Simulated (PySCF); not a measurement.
OSi, charge -1, doublet, at a GFN2-xTB geometry (a state made from the parent by changing its charge; the spin is typed, not shown lowest); B3LYP/cc-pVDZ, IEF-PCM(water) (PySCF).

This input is right and runs as meant.

The PySCF input:
```python
from pyscf import gto, scf, dft, solvent

mol = gto.Mole()
mol.atom = '''
    Si   -0.00000000   -0.00000000   -0.57598092
    O     0.00000000    0.00000000    1.00796660
'''
mol.basis = 'cc-pvdz'
mol.charge = -1
mol.spin = 1
mol.verbose = 4
mol.build()

mf = dft.UKS(mol)
mf.xc = 'b3lyp'
mf = mf.PCM()
mf.with_solvent.method = 'IEF-PCM'
mf.with_solvent.eps = 78.3553
mf.kernel()
```

It converges to -364.81409 Eh.

Edit:
```diff
 mf.with_solvent.method = 'IEF-PCM'
-mf.with_solvent.eps = 78.3553
+mf.with_solvent.eps = 'water'
 mf.kernel()
```

**Question.** What happens when this is run?

**Answer.** Eps was given the solvent's name. The program stops before any SCF cycle: `TypeError: unsupported operand type(s) for -: 'str' and 'float'`.

Edit:
```diff
 mf = mf.PCM()
-mf.with_solvent.method = 'IEF-PCM'
+mf.with_solvent.method = 'IEFPCM-SMD'
 mf.with_solvent.eps = 78.3553
```

**Question.** What does the program do after this edit?

**Answer.** The model's name is misspelt. The program stops before any SCF cycle: `RuntimeError: Unknown implicit solvent model: IEFPCM-SMD`.
